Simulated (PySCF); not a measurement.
How the electrostatic solvation energy scales with the dielectric constant

System: H2AlF3O2Si (SMILES [OH][Al]([OH])[Si](F)(F)F), singlet, geometry from GFN2-xTB (such geometries of metal compounds can be far from the true shape). Level: M062X/6-31G run with PySCF. Sums are taken with unrounded values, so a last digit can differ.

IEF-PCM at a fixed geometry gives E(solvent) - E(gas) = -15.57 kcal/mol in water (ε = 78.3553). Other solvents: acetonitrile (ε = 35.688), toluene (ε = 2.3741), n-hexane (ε = 1.8819).

**Question.** Estimate the other solvents by scaling with f(ε) = (ε - 1)/(2ε + 1) (Onsager, for a dipole).

**Answer.** f = 0.4905 for water; each estimate is -15.57 × f(ε)/0.4905.
| solvent | f(ε) | estimate (kcal/mol) | IEF-PCM run (kcal/mol) |
|---|---|---|---|
| acetonitrile | 0.4793 | -15.22 | -15.21 |
| toluene | 0.2390 | -7.59 | -7.52 |
| n-hexane | 0.1851 | -5.88 | -5.82 |
The scaling leaves out higher multipoles, the cavity's shape and the solute's polarisation. Cavity and dispersion terms are in neither column.
